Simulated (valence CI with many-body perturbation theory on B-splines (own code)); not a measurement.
The numbers below are computed, except where a source is named.
**Level structure of At51+**

Level of theory: configuration interaction combined with many-body perturbation theory (CI+MBPT): six valence electrons over a frozen Dirac-Fock core [Ar] 3d10, radial functions for each j: 9 s, 9 p, 8 d, 6 f, 3 g, 1 h, with the one-electron correlation potential Σ1 (screened to all orders), the two-electron term Σ2, the three-electron term Σ3, Breit, model QED; selected single and double excitations, second order for the rest, scaled by the run's own slope (own B-spline code, finite nucleus).

The last digits are not significant, and no measured levels were compared; by estimate large intervals hold to a few tenths of a per cent, small ones and those within an open d or f shell to about a per cent. Among the levels kept, up to 630 cm⁻¹ of a level comes from second order outside the variational space, and about a tenth of that is noise between levels of different J, which matters for small intervals.

Levels 1 to 42 of 42, with energies above the lowest level, (4s^2 4p1/2^2 4p3/2^2) J=2. "Leading %" is the weight of the configuration and term that name the level; weights of strongly mixed levels are sums over their largest components and can fall short, so below about 35 % the name and the second component can differ from the true leading terms, or belong to a minority configuration. In the jj column 3d3/2^4 stands for four electrons in 3d with j = 3/2.

| No. | Configuration | Term | J | E (eV) | Leading % | Leading jj | Second component | g |
| --- | --- | --- | --- | --- | --- | --- | --- | --- |
| 1 | 4s2 4p4 | 3P | 2 | 0.00 | 68 | 4s^2 4p1/2^2 4p3/2^2 (99 %) | 31 % 4s2 4p4 1D | 1.336 |
| 2 | 4s2 4p4 | 1S | 0 | 10.88 | 64 | 4s^2 4p1/2^2 4p3/2^2 (99 %) | 35 % 4s2 4p4 3P |  |
| 3 | 4s2 4p3 4d | 3D° | 2 | 193.36 | 32 | 4s^2 4p1/2^2 4p3/2 4d3/2 (99 %) | 20 % 4s2 4p3 4d 3F° | 1.047 |
| 4 | 4s2 4p4 | 3P | 1 | 196.52 | 99 | 4s^2 4p1/2 4p3/2^3 (99 %) |  | 1.495 |
| 5 | 4s2 4p3 4d | 3P° | 0 | 197.01 | 62 | 4s^2 4p1/2^2 4p3/2 4d3/2 (99 %) | 26 % 4s2 4p3 4d 5D° |  |
| 6 | 4s2 4p3 4d | 3D° | 1 | 197.70 | 32 | 4s^2 4p1/2^2 4p3/2 4d3/2 (98 %) | 28 % 4s2 4p3 4d 3P° | 1.114 |
| 7 | 4s2 4p3 4d | 3F° | 3 | 198.29 | 28 | 4s^2 4p1/2^2 4p3/2 4d3/2 (97 %) | 21 % 4s2 4p3 4d 3G° | 1.094 |
| 8 | 4s2 4p4 | 1D | 2 | 201.86 | 68 | 4s^2 4p1/2 4p3/2^3 (99 %) | 31 % 4s2 4p4 3P | 1.151 |
| 9 | 4s2 4p3 4d | 3F° | 4 | 237.02 | 50 | 4s^2 4p1/2^2 4p3/2 4d5/2 (99 %) | 26 % 4s2 4p3 4d 5D° | 1.255 |
| 10 | 4s2 4p3 4d | 3D° | 2 | 241.17 | 33 | 4s^2 4p1/2^2 4p3/2 4d5/2 (96 %) | 22 % 4s2 4p3 4d 3P° | 1.244 |
| 11 | 4s2 4p3 4d | 3D° | 3 | 254.19 | 42 | 4s^2 4p1/2^2 4p3/2 4d5/2 (96 %) | 17 % 4s2 4p3 4d 1F° | 1.202 |
| 12 | 4s2 4p3 4d | 3D° | 1 | 258.95 | 35 | 4s^2 4p1/2^2 4p3/2 4d5/2 (97 %) | 30 % 4s2 4p3 4d 3P° | 1.054 |
| 13 | 4s 4p5 | 3P° | 2 | 329.87 | 91 | 4s 4p1/2^2 4p3/2^3 (91 %) |  | 1.480 |
| 14 | 4s 4p5 | 1P° | 1 | 344.97 | 51 | 4s 4p1/2^2 4p3/2^3 (85 %) | 35 % 4s 4p5 3P° | 1.176 |
| 15 | 4s2 4p3 4d | 3F° | 2 | 384.35 | 44 | 4s^2 4p1/2 4p3/2^2 4d3/2 (98 %) | 29 % 4s2 4p3 4d 5D° | 1.033 |
| 16 | 4s2 4p3 4d | 3D° | 1 | 384.40 | 44 | 4s^2 4p1/2 4p3/2^2 4d3/2 (97 %) | 42 % 4s2 4p3 4d 5D° | 1.001 |
| 17 | 4s2 4p3 4d | 5D° | 0 | 385.08 | 53 | 4s^2 4p1/2 4p3/2^2 4d3/2 (97 %) | 25 % 4s2 4p3 4d 1S° |  |
| 18 | 4s2 4p3 4d | 3G° | 3 | 389.08 | 33 | 4s^2 4p1/2 4p3/2^2 4d3/2 (97 %) | 30 % 4s2 4p3 4d 3F° | 1.079 |
| 19 | 4s2 4p2 4d2 | 3F | 2 | 390.43 | 39 | 4s^2 4p1/2^2 4d3/2^2 (98 %) | 23 % 4s2 4p2 4d2 5G | 0.762 |
| 20 | 4s2 4p3 4d | 3G° | 4 | 393.88 | 50 | 4s^2 4p1/2 4p3/2^2 4d3/2 (99 %) | 37 % 4s2 4p3 4d 1G° | 1.050 |
| 21 | 4s2 4p3 4d | 3F° | 2 | 400.75 | 66 | 4s^2 4p1/2 4p3/2^2 4d3/2 (97 %) | 23 % 4s2 4p3 4d 1D° | 0.812 |
| 22 | 4s2 4p2 4d2 | 3P | 0 | 401.56 | 57 | 4s^2 4p1/2^2 4d3/2^2 (96 %) | 27 % 4s2 4p2 4d2 5D |  |
| 23 | 4s2 4p4 | 3P | 0 | 402.65 | 62 | 4s^2 4p3/2^4 (97 %) | 35 % 4s2 4p4 1S |  |
| 24 | 4s2 4p3 4d | 3D° | 3 | 411.14 | 42 | 4s^2 4p1/2 4p3/2^2 4d3/2 (95 %) | 23 % 4s2 4p3 4d 1F° | 1.190 |
| 25 | 4s2 4p3 4d | 3P° | 2 | 412.64 | 36 | 4s^2 4p1/2 4p3/2^2 4d3/2 (92 %) | 27 % 4s2 4p3 4d 3D° | 1.261 |
| 26 | 4s2 4p3 4d | 3S° | 1 | 414.21 | 37 | 4s^2 4p1/2 4p3/2^2 4d3/2 (90 %) | 34 % 4s2 4p3 4d 3P° | 1.524 |
| 27 | 4s2 4p3 4d | 3D° | 1 | 423.14 | 44 | 4s^2 4p1/2 4p3/2^2 4d3/2 (92 %) | 35 % 4s2 4p3 4d 1P° | 0.867 |
| 28 | 4s2 4p3 4d | 3D° | 3 | 426.14 | 53 | 4s^2 4p1/2 4p3/2^2 4d5/2 (98 %) | 24 % 4s2 4p3 4d 5D° | 1.303 |
| 29 | 4s2 4p3 4d | 5D° | 4 | 426.37 | 52 | 4s^2 4p1/2 4p3/2^2 4d5/2 (99 %) | 21 % 4s2 4p3 4d 3G° | 1.301 |
| 30 | 4s2 4p3 4d | 3F° | 4 | 433.46 | 70 | 4s^2 4p1/2 4p3/2^2 4d5/2 (99 %) | 27 % 4s2 4p3 4d 1G° | 1.178 |
| 31 | 4s2 4p3 4d | 3D° | 1 | 435.32 | 42 | 4s^2 4p1/2 4p3/2^2 4d5/2 (94 %) | 26 % 4s2 4p3 4d 1P° | 0.935 |
| 32 | 4s2 4p3 4d | 3G° | 5 | 435.41 | 99 | 4s^2 4p1/2 4p3/2^2 4d5/2 (99 %) |  | 1.193 |
| 33 | 4s2 4p3 4d | 1S° | 0 | 436.07 | 51 | 4s^2 4p1/2 4p3/2^2 4d5/2 (96 %) | 45 % 4s2 4p3 4d 3P° |  |
| 34 | 4s2 4p2 4d2 | 3F | 3 | 437.22 | 30 | 4s^2 4p1/2^2 4d3/2 4d5/2 (93 %) | 21 % 4s2 4p2 4d2 5G | 1.078 |
| 35 | 4s2 4p2 4d2 | 1G | 4 | 440.92 | 20 | 4s^2 4p1/2^2 4d3/2 4d5/2 (82 %) | 18 % 4s2 4p2 4d2 3H | 1.047 |
| 36 | 4s2 4p2 4d2 | 3P | 2 | 442.10 | 21 | 4s^2 4p1/2^2 4d3/2 4d5/2 (93 %) | 9 % 4s2 4p2 4d2 1D | 1.154 |
| 37 | 4s2 4p2 4d2 | 3P | 1 | 444.94 | 36 | 4s^2 4p1/2^2 4d3/2 4d5/2 (96 %) | 33 % 4s2 4p2 4d2 5D | 1.521 |
| 38 | 4s2 4p3 4d | 3D° | 2 | 444.98 | 43 | 4s^2 4p1/2 4p3/2^2 4d5/2 (99 %) | 40 % 4s2 4p3 4d 3P° | 1.282 |
| 39 | 4s2 4p3 4d | 1F° | 3 | 449.03 | 36 | 4s^2 4p1/2 4p3/2^2 4d5/2 (99 %) | 32 % 4s2 4p3 4d 3F° | 1.119 |
| 40 | 4s2 4p3 4d | 3D° | 2 | 453.82 | 45 | 4s^2 4p1/2 4p3/2^2 4d5/2 (95 %) | 19 % 4s2 4p3 4d 1D° | 1.091 |
| 41 | 4s2 4p3 4d | 3S° | 1 | 455.12 | 36 | 4s^2 4p1/2 4p3/2^2 4d5/2 (94 %) | 29 % 4s2 4p3 4d 1P° | 1.312 |
| 42 | 4s2 4p3 4d | 1F° | 3 | 459.69 | 46 | 4s^2 4p1/2 4p3/2^2 4d5/2 (94 %) | 18 % 4s2 4p3 4d 3D° | 1.089 |

Where two levels of one J and parity lie close, their mixing, g and order are uncertain.

The ionisation energy to 4s2 4p3 2P°_3/2 of the next ion comes out as 2978.9 eV (NIST: 2977 ± 4 eV (theoretical)). All 42 levels together are meant to be complete up to 459.78 eV.

Timing: the calculation behind this needed 16 min (wall time) on one thread of Intel Xeon at 2.3 GHz. The host was shared with other jobs, which can slow a run.
